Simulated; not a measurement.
Species: the bismuth ion Bi2+. Configuration: [Hg] 7s1 (not the ground configuration).

All-electron calculation, scalar-relativistic Kohn-Sham, BP86, spin-polarised, spherical densities, finite nucleus; open shells are filled with parallel spins first (spin-orbit coupling, left out, can overturn this in heavy ions); Fermi nuclear charge, rms radius 5.5211 fm. Program: a radial shooting solver on a logarithmic mesh with Libxc functionals.

Energy parts (eV):
part                       energy
total                  -585736.81
kinetic                 663868.00
electron-nucleus      -1461909.60
Hartree                 223085.50
exchange-correlation    -10780.72

Orbitals (lengths in bohr, moments of r in powers of bohr; r(max) is where P^2 peaks):
orbital  occ.  eigenvalue (eV)    r(max)      <r^2>
1s up       1        -90649.28  0.009662  0.0003463
1s down     1        -90649.28  0.009662  0.0003463
2s up       1        -16306.23   0.05620   0.005245
2s down     1        -16306.23   0.05620   0.005245
2p up       3        -13958.28   0.04690   0.004485
2p down     3        -13958.27   0.04690   0.004485
3s up       1        -3952.754    0.1585    0.03370
3s down     1        -3952.750    0.1585    0.03370
3p up       3        -3281.510    0.1588    0.03501
3p down     3        -3281.505    0.1588    0.03501
3d up       5        -2605.469    0.1294    0.02901
3d down     5        -2605.465    0.1294    0.02901
4s up       1        -923.8357    0.3558     0.1604
4s down     1        -923.8290    0.3558     0.1604
4p up       3        -703.7828    0.3759     0.1840
4p down     3        -703.7754    0.3759     0.1840
4d up       5        -451.7235    0.3815     0.2059
4d down     5        -451.7149    0.3815     0.2059
4f up       7        -174.2520    0.3420     0.2321
4f down     7        -174.2426    0.3420     0.2321
5s up       1        -179.2161    0.7704     0.7730
5s down     1        -179.1997    0.7704     0.7729
5p up       3        -117.3735    0.8598      1.011
5p down     3        -117.3516    0.8598      1.011
5d up       5         -48.3894     1.032      1.717
5d down     5         -48.3437     1.032      1.715
6s up       1         -33.9048     1.816      4.618
6s down     1         -33.8148     1.816      4.598
6p up       0         -21.8450     2.227      7.409
6p down     0         -21.6807     2.223      7.228
6d up       0         -10.9415     3.680      18.27
7s up       1         -12.2040     4.335      22.96

The highest occupied level is 7s up at -12.204 eV. The configuration is held as typed, so some empty levels lie below it. Spin moment in Bohr magnetons: 1. The electron density at the nucleus is 3.215e+06 e/bohr^3 (large components only).

The run behind this took 0.42 s on one thread (processor not recorded).
